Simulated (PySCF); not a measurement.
ClGe, charge +1, singlet, geometry from GFN2-xTB (a state made from the parent by changing its charge); SCAN/STO-3G (PySCF).

PySCF was given this input:
```python
from pyscf import gto, scf, dft

mol = gto.Mole()
mol.atom = '''
    Cl   -0.000000   -0.000000   -1.317027
    Ge    0.000000    0.000000    0.699671
'''
mol.basis = 'sto-3g'
mol.charge = 1
mol.spin = 0
mol.verbose = 4
mol.build()

mf = dft.RKS(mol)
mf.xc = 'scan'
mf.grids.radi_method = dft.radi.delley
mf.kernel()
```

Problem. Write the output that PySCF gives for this input, abridged.

Solution. 
```
PySCF version 2.14.0

[INPUT] verbose = 4
[INPUT] num. atoms = 2
[INPUT] num. electrons = 48
[INPUT] charge = 1
[INPUT] spin (= nelec alpha-beta = 2S) = 0
[INPUT] symmetry False subgroup None
[INPUT] Mole.unit = angstrom
[INPUT] Symbol           X                Y                Z      unit          X                Y                Z       unit  Magmom
[INPUT]  1 Cl     0.000000000000   0.000000000000  -1.317027000000 AA    0.000000000000   0.000000000000  -2.488820328658 Bohr   0.0
[INPUT]  2 Ge     0.000000000000   0.000000000000   0.699671000000 AA    0.000000000000   0.000000000000   1.322186567301 Bohr   0.0

nuclear repulsion = 142.744428139702
number of shells = 13
number of NR pGTOs = 81
number of NR cGTOs = 27
basis = sto-3g
ecp = {}

******** <class 'pyscf.dft.rks.RKS'> ********
method = RKS
initial guess = minao
damping factor = 0
level_shift factor = 0
DIIS = <class 'pyscf.scf.diis.CDIIS'>
diis_start_cycle = 1
diis_space = 8
diis_damp = 0
SCF conv_tol = 1e-09
SCF conv_tol_grad = None
SCF max_cycles = 50
direct_scf = True
direct_scf_tol = 1e-13
XC library pyscf.dft.libxc version 7.1.2
    S. Lehtola, C. Steigemann, M. J. T. Oliveira, and M. A. L. Marques,  SoftwareX 7, 1–5 (2018)
XC functionals = scan
    J. Sun, A. Ruzsinszky, and J. P. Perdew,  Phys. Rev. Lett. 115, 036402 (2015)
    J. Sun, A. Ruzsinszky, and J. P. Perdew,  Phys. Rev. Lett. 115, 036402 (2015)
radial grids: B. Delley radial grids. Ref. JCP 104, 9848 (1996); DOI:10.1063/1.471749. log2 algorithm
becke partition: Becke, JCP 88, 2547 (1988); DOI:10.1063/1.454033
pruning grids: <function nwchem_prune>
grids dens level: 3
symmetrized grids: False
atomic radii adjust function: <function treutler_atomic_radii_adjust>
small_rho_cutoff = 0
Set gradient conv threshold to 3.16228e-05
Initial guess from minao.
tot grids = 39920
init E= -2506.03934361044
  HOMO = -0.541267292196156  LUMO = -0.34641765913992  gap/eV = 5.30213
cycle= 1 E= -2508.23567788172  delta_E= -2.2  |g|= 0.215  |ddm|= 1.89
  HOMO = -0.402255730596205  LUMO = -0.336384450011928  gap/eV = 1.79245
cycle= 2 E= -2508.24246931699  delta_E= -0.00679  |g|= 0.101  |ddm|= 0.803
  HOMO = -0.458279849180455  LUMO = -0.339770060166296  gap/eV = 3.22482
cycle= 3 E= -2508.24806499936  delta_E= -0.0056  |g|= 0.0507  |ddm|= 0.503
  HOMO = -0.457503539941389  LUMO = -0.341767333584262  gap/eV = 3.14934
cycle= 4 E= -2508.24944456331  delta_E= -0.00138  |g|= 0.0256  |ddm|= 0.161
  HOMO = -0.446332621431108  LUMO = -0.339403799426096  gap/eV = 2.90968
cycle= 5 E= -2508.24976464844  delta_E= -0.00032  |g|= 0.0015  |ddm|= 0.0552
  HOMO = -0.445384818308592  LUMO = -0.339341433766305  gap/eV = 2.88559
cycle= 6 E= -2508.24976571822  delta_E= -1.07e-06  |g|= 0.000177  |ddm|= 0.00438
  HOMO = -0.445267276073452  LUMO = -0.339316987893249  gap/eV = 2.88305
cycle= 7 E= -2508.24976573455  delta_E= -1.63e-08  |g|= 5.61e-06  |ddm|= 0.00042
  HOMO = -0.44527430553695  LUMO = -0.339317897438196  gap/eV = 2.88322
cycle= 8 E= -2508.24976573456  delta_E= -1.36e-11  |g|= 4.04e-08  |ddm|= 1.3e-05
  HOMO = -0.445274292793632  LUMO = -0.339317900945218  gap/eV = 2.88322
Extra cycle  E= -2508.24976573456  delta_E= 1.82e-12  |g|= 7.39e-08  |ddm|= 2.84e-07
converged SCF energy = -2508.24976573456
```
